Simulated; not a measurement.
A made-up structure of C$_{2}$H$_{6}$B$_{2}$, closed shell:

B1  (0.459, -1.314, 1.076)
B2  (-0.219, 0.580, -0.595)
C3  (0.137, -0.732, -0.261)
C4  (-0.628, 2.063, -1.020)
H5  (-0.825, 2.308, -2.033)
H6  (-0.713, 2.838, -0.302)
H7  (0.186, -1.428, -1.102)
H8  (-0.258, -2.178, 1.327)
H9  (0.390, -0.537, 1.920)
H10  (1.521, -1.754, 1.083)
(Å)

It is relaxed with PBE-D4/def2-SVP and then PBE0-D4/def2-TZVP. Atoms count as bonded within 1.22 times the sum of their covalent radii (H–H: 0.88 Å). The end point is not checked to be a true minimum.

(1) Does its bonding change? (A judgement: the text doesn't fix the answer.)

Answers

(1) Computed: Yes. Formed: B1–B2, B2–H9; broken: none.

Where it ends: The first stage lowers the energy by 1.64 eV in 24 steps. It ends as C₂H₆B₂ ([CH2][B]12[H][BH2]1[CH]2):
```csv
atom,x (Å),y (Å),z (Å)
B1,0.3908,-1.1651,0.8262
B2,-0.1090,0.3474,-0.1656
C3,0.1273,-1.0004,-0.6706
C4,-0.4717,1.6832,-0.5837
H5,-0.6769,1.8917,-1.6298
H6,-0.5639,2.5421,0.0736
H7,0.1275,-1.5835,-1.5768
H8,-0.4339,-1.7498,1.4881
H9,0.1255,0.1752,1.1370
H10,1.5337,-1.2948,1.1960
```

Labels in which every atom is bracketed show which atoms are joined, not bond orders.

For scale, one of the runs: PBE0-D4/def2-TZVP relaxation, 160 basis functions, launched by `dft run in.yaml --threads 2 --pin off --events-out ev --progress --plain --max-ram 4352MiB`. Hardware: 2 CPU threads of an Arm Neoverse V2, shared host. Wall time about 32 s.
